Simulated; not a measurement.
Relaxation of CH₆BFOSSi (12 atoms, charge 0, multiplicity 1), to a largest force component of 0.02 eV/Å in at most 40 steps.

These are results of RKS PBE-D4/STO-3G, not measurements.

```xyz
12
Properties=species:S:1:pos:R:3
C 0.287 -1.449 -0.566
Si 0.147 0.119 0.495
O 1.649 0.410 1.203
S -1.240 -0.168 2.032
B -0.352 1.642 -0.610
F -1.564 2.396 -0.299
H -0.726 -1.589 -1.034
H 0.567 -2.259 0.037
H 0.998 -1.235 -1.334
H 2.314 0.479 0.479
H -2.350 -0.385 1.115
H 0.347 1.983 -1.482
```

Q: Where does it end, and by what steps?

A: The forces met the threshold. The force dipped under the threshold on the way, but the program's further checks kept it going. Limits of this set-up: minimal basis. After 37 steps the energy has fallen by 0.960 eV; H11 moved furthest, 1.52 Å.

```csv
step,energy less start (eV),largest force component (eV/Å),accepted
0,0.0000,4.276,yes
2,-0.8355,0.678,yes
4,-0.8827,0.352,yes
6,-0.8894,0.071,yes
8,-0.8914,0.129,yes
10,-0.8934,0.216,yes
12,-0.8967,0.204,yes
14,-0.9064,0.032,yes
16,-0.9115,0.509,yes
18,-0.9126,0.558,no
20,-0.9399,0.304,yes
22,-0.9447,0.367,yes
24,-0.9532,0.044,yes
26,-0.9563,0.044,yes
28,-0.9576,0.086,yes
30,-0.9587,0.089,no
32,-0.9592,0.035,yes
34,-0.9596,0.034,yes
36,-0.9597,0.030,no
37,-0.9598,0.019,yes
```

```xyz
12
Properties=species:S:1:pos:R:3
C 0.382 -1.512 -0.718
Si -0.006 -0.022 0.391
O 1.374 0.345 1.406
S -1.539 -0.654 1.740
B -0.459 1.578 -0.714
F -1.462 2.392 -0.420
H -0.499 -1.803 -1.313
H 0.690 -2.388 -0.122
H 1.199 -1.282 -1.424
H 2.021 0.796 0.733
H -1.835 0.624 2.133
H 0.212 1.870 -1.658
```

Run time: 2.3 min on 1 thread of Arm Neoverse V1 (shared host), peak memory 0.2 GiB.
